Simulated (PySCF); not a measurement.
Compound: C3H7B2FO.
InChI=1S/C3H7B2FO/c4-7-5-2-1-3-6/h1-2,5H,3-4H2/b2-1+

Torsions of this conformer, `[BH2:1][O:2][BH:3]/[CH:4]=[CH:5]/[CH2:6][F:7]`: O2–B3–C4–C5 180°, C4–C5–C6–F7 -2°.

The closed-shell ground state was solved at several levels (PySCF, density fitting, gas phase, non-relativistic). Isolated species at its GFN2-xTB geometry (one conformer only).

| level | basis functions | total energy (Eh) | HOMO (eV) | LUMO (eV) | gap (eV) | dipole (D) |
| --- | --- | --- | --- | --- | --- | --- |
| PBE0/pcSseg-1 | 154 | -342.9085 | -7.88 | -1.27 | 6.61 | 2.04 |
| CAM-B3LYP/def2-SVPD | 202 | -342.9541 | -9.23 | -0.20 | 9.03 | 2.01 |

(1) What might B3LYP/pcJ-1 (259 basis functions) give for the same quantities?

(2) Over all these levels, which gives the widest orbital gap and which the narrowest?

(3) How far do the dipole and the HOMO energy spread over the levels?

Answers

(1) Total energy -343.3675 Eh, HOMO -7.65 eV, LUMO -1.46 eV, gap 6.19 eV, dipole 2.05 D.

(2) CAM-B3LYP/def2-SVPD (range-separated hybrid) has the widest, 9.03 eV, and B3LYP/pcJ-1 (global hybrid, 20 % exact exchange) the narrowest, 6.19 eV. Functional and basis both differ between the two, so the spread mixes both effects.

(3) The dipole runs from 2.01 to 2.05 D (mean 2.03 D) and the HOMO from -9.23 to -7.65 eV.

Wall times with 14 atoms in the input: PBE0/pcSseg-1 NMR shielding, 26 s; TDDFT CAM-B3LYP/def2-SVPD, 62 s; B3LYP/pcJ-1 indirect spin-spin coupling, 90 s. They ran on one thread of Arm Neoverse N1. The times give a sense of scale, and aren't a controlled comparison. The hosts were shared with other jobs.
